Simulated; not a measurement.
Reactions of `CC[SiH2]CC`.

Isolated molecules relaxed with PBE0-D4/def2-TZVP; ΔE leaves out vibrations. CCSD(T)/CBS adds triple-zeta CCSD(T) − MP2 to the extrapolated MP2 energy (def2 sets, frozen cores). This one scheme is used for every species. DFT in def2-TZVPP. B3LYP here is the variant with VWN-RPA as its local correlation; programs differ in this. def2 core potentials past Kr. For Te outer-core shells are correlated without core-valence functions, which leaves a few kJ/mol of doubt a bond. One conformer a species, not always the lowest.

| reaction | B3LYP-D4 (kJ/mol) | PBE0-D4 (kJ/mol) | ωB97M-V (kJ/mol) | CCSD(T)/CBS(def2) (kJ/mol) |
| --- | --- | --- | --- | --- |
| `CC[SiH2]CC` + `CCCCC=O` → `CCCCC(C)=O` + `CC[SiH2]C` | -43 | -45 | -45 | -44 |
| `CC[SiH2]CC` + NH₃ → `CC[SiH2]N` + ethane | -57 | -51 | -55 | -54 |
| `CC[SiH2]CC` + H₂ → `CC[SiH3]` + ethane | -31 | -29 | -28 | -27 |
| `CC[SiH2]CC` + `[NH2][Al]([OH])[SH]` → `C[O][Al]([NH2])[SH]` + `CC[SiH2]C` | 40 | 46 | 46 | 51 |
| `CC[SiH2]CC` + `OB(O)[TeH]` → `CC[Te]B(O)O` + `CC[SiH3]` | 20 | 24 | 25 | 17 |
| `CC[SiH2]CC` + `C=CN=C` → `C=NC(=C)C` + `CC[SiH2]C` | -22 | -23 | -25 | -23 |

Largest T1 diagnostic: 0.012, for `C=CN=C`.

Wall-clock times of runs on species here: PBE0-D4/def2-TZVP vibrational analysis (10 runs), 0.15 s to 2.5 min each. They ran on 2 to 4 threads of various AMD EPYC, Arm Neoverse and Intel Xeon processors (where recorded). Some shared hosts; development build.
